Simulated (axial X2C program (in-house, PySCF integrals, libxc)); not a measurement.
## Worked dissociation energy of McF: PBE0, 2c

Calculated with an in-house all-electron X2C program for linear molecules (integrals from PySCF). Two-component (2c) means X2C with spin–orbit coupling and atomic mean-field two-electron Coulomb and Gaunt terms. Basis: Mc dyall-v2z [12s14p11d7f], F dyall-v2z [5s4p1d] (cores contracted in-house); Gaussian nuclei, density fitting, unrestricted open shells. Masses: Mc 290 u (mass number), F 18.998 u.

Molecular state: Ω = 0 (closed shell).

```
E(Mc) (2M_J = 3) : -50870.525869 hartree
E(F) (2M_J = 1)  : -99.756636 hartree
E(McF) at Re     : -50970.427900 hartree
ωe               : 394.1 cm⁻¹
ωexe             : 1.82 cm⁻¹
```

Question: Work out De and D0.

Answer: De = -50870.525869 + (-99.756636) − (-50970.427900) = 0.14540 hartree = 3.956 eV. The zero-point energy is ωe/2 − ωexe/4 = 197 cm⁻¹ = 0.024 eV, so D0 = 3.932 eV.

One determinant describes the state; a PBE0 search over occupations chose it and may have missed a lower one. The closed shell is kept restricted, so the energy runs too high when the bond is stretched far. Dissociation energies refer to the lowest single-determinant-based atoms at the same level and basis. The 2c atoms are single determinants rather than J levels; their spin–orbit lowering is only partly caught, and De is too large by that part. This holds for PBE0. The functionals have no current-density term, which raises determinants with orbital currents, atoms included. The 2c closed shell (π1/2)² is the Ω = 0⁺ component of the spin-free π² triplet, mixed with the ¹Σ⁺ state; no single spin-free determinant represents it.

Each atomic determinant is the lowest at this level and need not be a pure J level. Totals compare only within one Hamiltonian and basis.

A run of the calculation behind this (2 atoms in its input) took 5.3 s of wall time on one thread of Intel Xeon at 2.3 GHz. The host was shared, so the time is rough.
